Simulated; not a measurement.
CH$_{5}$FOSSi (`OC(F)[SiH2]S`), relaxed with RKS PBE-D4/def2-SVP from a rough embedded geometry. The force threshold is 0.03 eV/Å; the program also tests the step.

The species carries charge 0 and has multiplicity 1.

Start:

```xyz
10

O    -0.083    1.689    0.866
C     0.363    0.392    0.812
F     1.574    0.467    0.191
Si   -0.619   -0.933   -0.050
S    -0.847   -0.400   -2.176
H     0.625    2.225    0.321
H     0.547    0.070    1.864
H    -0.009   -2.253    0.013
H    -2.028   -0.962    0.534
H     0.476   -0.295   -2.375
```

(1) By how much does the energy fall, and how many steps does the optimiser take? (Estimate.)

(2) Which bonds change most? (Estimate.)

(3) Give the relaxed structure. (Estimate.)

Results:

(1) The program gave: 16.64 kcal/mol, in 12 steps, 1 of them rejected.

(2) The program gave: C2–Si4 from 1.861 to 1.932 Å; C2–F3 from 1.363 to 1.422 Å; O1–H6 from 1.042 to 0.988 Å; Si4–H8 from 1.456 to 1.501 Å.

(3) Computed: 
```xyz
10

O     0.130    1.662    0.703
C     0.533    0.362    0.897
F     1.812    0.128    0.320
Si   -0.630   -0.884   -0.010
S    -0.780    0.013   -1.986
H    -0.179    1.730   -0.232
H     0.644    0.204    1.993
H    -0.073   -2.278   -0.046
H    -2.028   -0.876    0.535
H     0.571   -0.062   -2.174
```
